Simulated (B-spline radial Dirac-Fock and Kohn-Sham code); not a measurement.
Md¹⁰⁺: scattering cross sections and density moments

System: Md¹⁰⁺, 1s2 2s2 2p6 3s2 3p6 3d10 4s2 4p6 4d10 4f14 5s2 5p6 5d10 5f5 6s2 6p6.

The computed values come from a B-spline atomic structure program: Dirac-Fock densities.

* Sum of ⟨r⟩: 38.45 bohr
* Sum of ⟨r²⟩: 30.66 bohr²
* Sum of ⟨1/r⟩: 931.95 per bohr
* Langevin diamagnetic susceptibility: -24.3 × 10⁻⁶ cm³/mol
* Lamb shielding (α²/3)Σ⟨1/r⟩: 16540 ppm

Coherent scattering is the Thomson cross section weighted by f₀², without anomalous dispersion; incoherent scattering is Klein-Nishina weighted by S. The Lamb formula is the non-relativistic shielding expression. Electron correlation is left out.

```
hν (keV)  coherent (b)  incoherent (b)  incoherent per electron (b)
       1          5422          0.4457                      0.00490
       2          5180           1.606                       0.0176
      10          2590           13.24                        0.146
 17.4793          1526           20.51                        0.225
      20          1311           22.35                        0.246
      50         382.9           32.94                        0.362
     100         127.4           35.85                        0.394
    1000         1.970           18.93                        0.208
```

Incoherent scattering overtakes coherent scattering between 100 and 1000 keV.
